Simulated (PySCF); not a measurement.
Two species compared at the same levels of theory.

First species: C₂AuNOS (singlet state).
SMILES: `[O+]#[C-]->[Au][N]=C=S`

Second species: C₇H₈ClN.
Numbering: `[CH2:1]=[C:2]([CH3:3])/[CH:4]=[C:5](\[Cl:6])[CH2:7][C:8]#[N:9]` (hydrogens: H10, H11 on C1; H12, H13, H14 on C3; H15 on C4; H16, H17 on C7)

Levels: CAM-B3LYP/def2-SVPD for dipole moment, HOMO energy, LUMO energy, HOMO–LUMO gap and static isotropic polarisability; TDDFT CAM-B3LYP/def2-SVPD for lowest singlet excitation; PBE0-D3(BJ)/def2-SVP for smallest rotational constant. Geometries: PBE0-D3(BJ)/def2-SVP. Each species is one conformer at its optimised geometry, gas phase (atoms past krypton carry core potentials, spin–orbit coupling is left out). Electronic properties by PySCF.

The conformers computed, where there is a choice (atom-mapped SMILES and torsion angles):
- `[CH2:1]=[C:2]([CH3:3])/[CH:4]=[C:5](\[Cl:6])[CH2:7][C:8]#[N:9]`: C1–C2–C4–C5 180°, C4–C5–C7–C8 118°

Values for the first species:

| Quantity | Value |
| --- | --- |
| Dipole moment | 6.32 D |
| HOMO energy | -7.97 eV |
| LUMO energy | -1.76 eV |
| HOMO–LUMO gap | 6.21 eV |
| Lowest singlet excitation | 3.78 eV |
| Static isotropic polarisability | 99.9 au |
| Smallest rotational constant | 0.507 GHz |

(1) Estimate the same properties for the second species, and the change in each.

## Answers

(1) 
```
                       property      first     second  second less first
                  dipole moment     6.32 D     4.55 D            -1.77 D
                    HOMO energy   -7.97 eV   -8.22 eV           -0.25 eV
                    LUMO energy   -1.76 eV   -0.42 eV           +1.34 eV
                  HOMO–LUMO gap    6.21 eV    7.80 eV           +1.59 eV
      lowest singlet excitation    3.78 eV    5.40 eV           +1.62 eV
static isotropic polarisability    99.9 au   107.2 au            +7.3 au
   smallest rotational constant  0.507 GHz  0.645 GHz         +0.138 GHz
```

On the first: The principal polarisabilities are 55.3, 55.3 and 189.0 au; their mean is the isotropic value. The dipole equals about 21.1 × 10⁻³⁰ C·m (1 D = 3.33564 × 10⁻³⁰ C·m). Atoms past krypton carry effective core potentials; spin–orbit coupling is left out.

On the second: The dipole equals about 15.2 × 10⁻³⁰ C·m (1 D = 3.33564 × 10⁻³⁰ C·m). S1 lies 2.40 eV below the HOMO–LUMO gap; its leading configuration is HOMO→LUMO, weight 0.98.

Wall-clock times with 6 to 17 atoms in the input: TDDFT CAM-B3LYP/def2-SVPD (2 runs), 53 to 90 s each; PBE0-D3(BJ)/def2-SVP geometry optimisation (2 runs), 34 s to 3.5 min each. They ran on one thread (processor not recorded). The times give a sense of scale, and aren't a controlled comparison.
